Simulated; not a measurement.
Task: The einsteinium ion Es60+, 39 electrons, occupied as [Kr] 4d3. Method: scalar-relativistic Kohn-Sham, r2SCAN, spin-polarised, spherical densities, finite nucleus; open shells are filled with parallel spins first (spin-orbit coupling, left out, can overturn this in heavy ions); meta-GGA in the generalised Kohn-Sham scheme; Fermi nuclear charge, rms radius 5.85 fm (estimated from 0.836 A^(1/3) + 0.57 fm); computed with a radial shooting solver on a logarithmic mesh with Libxc functionals. Some entries of the table are withheld. Estimate them.

orbital,occ.,eigenvalue (eV),<r> (bohr),<1/r> (bohr^-1)
1s up,1,-142617.5,0.01220,140.8
1s down,1,-142617.5,0.01220,140.8
2s up,1,-30287.85,0.05110,33.30
2s down,1,-30280.25,0.05110,33.31
2p up,3,-25125.66,0.04868,26.58
2p down,3,-25119.06,0.04867,26.58
3s up,1,-10295.00,0.1307,12.34
3s down,1,-10292.85,0.1306,12.34
3p up,3,-8867.658,0.1359,10.49
3p down,3,-8864.963,0.1359,10.49
3d up,5,(1),0.1237,9.626
3d down,5,(2),0.1237,9.624
4s up,1,-4824.411,0.2628,(3)
4s down,1,-4806.336,0.2629,(4)
4p up,3,-4302.767,0.2780,5.201
4p down,3,-4285.038,0.2782,5.196
4d up,3,-3874.494,0.2760,(5)
4d down,0,-3856.471,0.2761,(6)

Result: 
(1) 3d up eigenvalue (eV): -7800.004
(2) 3d down eigenvalue (eV): -7794.286
(3) 4s up <1/r> (bohr^-1): 5.883
(4) 4s down <1/r> (bohr^-1): 5.881
(5) 4d up <1/r> (bohr^-1): 4.817
(6) 4d down <1/r> (bohr^-1): 4.817

Timing: the calculation behind this needed 0.24 s of wall time on one thread (processor not recorded).
